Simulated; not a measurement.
Question: All-electron atom: Cf4+ in [Rn] 5f7.5 7s0.5 (fractional occupations, a model configuration). Calculated with a radial shooting solver on a logarithmic mesh with Libxc functionals: scalar-relativistic Kohn-Sham, TASK exchange with Perdew-Wang LDA correlation, spin-polarised, spherical densities, finite nucleus; open shells are filled with parallel spins first (spin-orbit coupling, left out, can overturn this in heavy ions); meta-GGA in the generalised Kohn-Sham scheme; Fermi nuclear charge, rms radius 5.84 fm (estimated from 0.836 A^(1/3) + 0.57 fm). Some entries of the table are withheld. Estimate them.

orbital  occ.  eigenvalue (eV)  <1/r> (bohr^-1)
1s up       1        -135701.4            138.0
1s down     1        -135701.4            138.0
2s up       1        -26098.56            32.59
2s down     1        -26098.53            32.59
2p up       3        -21182.88            26.20
2p down     3        -21182.84            26.20
3s up       1        -6779.553            11.94
3s down     1        -6778.168            11.94
3p up       3        -5431.898            10.17
3p down     3        -5430.416            10.17
3d up       5        -4369.396            9.350
3d down     5        -4368.211            9.351
4s up       1        -1837.553            5.234
4s down     1        -1836.711            5.232
4p up       3        -1396.685            4.525
4p down     3        -1396.009            4.524
4d up       5        -990.5348            4.083
4d down     5        -989.7391            4.082
4f up       7        -574.2260            3.742
4f down     7        -572.8359            3.742
5s up       1        -463.5878            2.403
5s down     1        -459.8419            2.415
5p up       3        -322.8630            2.052
5p down     3        -317.8037            2.064
5d up       5        -184.0857            1.727
5d down     5        -177.8000            1.738
6s up       1              (1)            1.061
6s down     1              (2)            1.042
6p up       3         -71.4557           0.8615
6p down     3         -67.4729           0.8400
5f up       7              (3)            1.245
5f down   0.5              (4)            1.230
7s up     0.5         -33.2699           0.4707

Answer: 
(1) 6s up eigenvalue (eV): -108.6348
(2) 6s down eigenvalue (eV): -103.2895
(3) 5f up eigenvalue (eV): -55.1615
(4) 5f down eigenvalue (eV): -48.3995

The run behind this needed 0.47 s (wall time) on one thread (processor not recorded).
